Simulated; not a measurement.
Consider the formal exchange of groups at a B–N bond: `N=C(O)BN` + BH₃ → `BBC(=N)O` + NH₃.

Isolated molecules relaxed with PBE0-D4/def2-TZVP; ΔE leaves out vibrations. CCSD(T)/CBS is the MP2 limit (def2-TZVPP, def2-QZVPP) plus CCSD(T) − MP2 in def2-TZVPP, frozen cores. This one scheme is used for every species. Functionals use def2-TZVPP. B3LYP here is the variant with VWN-RPA as its local correlation; programs differ in this. HSE06 is defined as in plane-wave codes. Each species was taken in one conformer, which may not be the lowest.

| level | ΔE (kJ/mol) | difference from CCSD(T)/CBS |
| --- | --- | --- |
| PBE-D4 | 158.2 | -16.5 |
| r2SCAN-D4 | 164.7 | -10.0 |
| B3LYP-D4 | 170.5 | -4.2 |
| HSE06-D4 | 164.8 | -9.9 |
| BHLYP-D4 | 176.7 | 2.0 |
| ωB97M-V | 176.6 | 1.9 |
| PBE-QIDH | 174.7 | 0.0 |
| HSE06 | 164.5 | -10.2 |
| CAM-B3LYP | 177.3 | 2.6 |
| HF/def2-QZVPP | 177.7 | 3.0 |
| CCSD(T)/CBS | 174.7 | 0 |

Largest T1 diagnostic among the species: 0.015.

From r2SCAN to r2SCAN0 (25 % exact exchange), in def2-TZVPP and without D4, ΔE moves by +5.4 kJ/mol. Leaving LDA and LC-ωPBE aside and taking each functional with its dispersion term where it has one, the values, not all of them listed here, spread over 21.5 kJ/mol, from B97M-V to CAM-B3LYP-D4. LDA lies +11.3 kJ/mol from PBE without D4. At CCSD(T), def2-SVP lies +21.0 kJ/mol from the extrapolated value and def2-TZVPP +2.3 kJ/mol.

CCSD(T)/CBS has its own doubt, a few kJ/mol and more with outer-core shells, so smaller differences from it don't rank the levels.

Wall-clock times of runs on species here (4 to 10 atoms): HSE06-D4/def2-TZVPP single point, 0.45 s; B3LYP-D4/def2-TZVPP single point (4 runs), 0.55 to 5.5 s each; wB97M-V/def2-TZVPP single point (4 runs), 1.5 to 14 s each; PBE0-D4/def2-TZVP vibrational analysis (4 runs), 3.5 s to 2.8 min each. They ran on 2 threads of various AMD EPYC and Arm Neoverse processors (where recorded). Some hosts were shared, and the program was a development build.
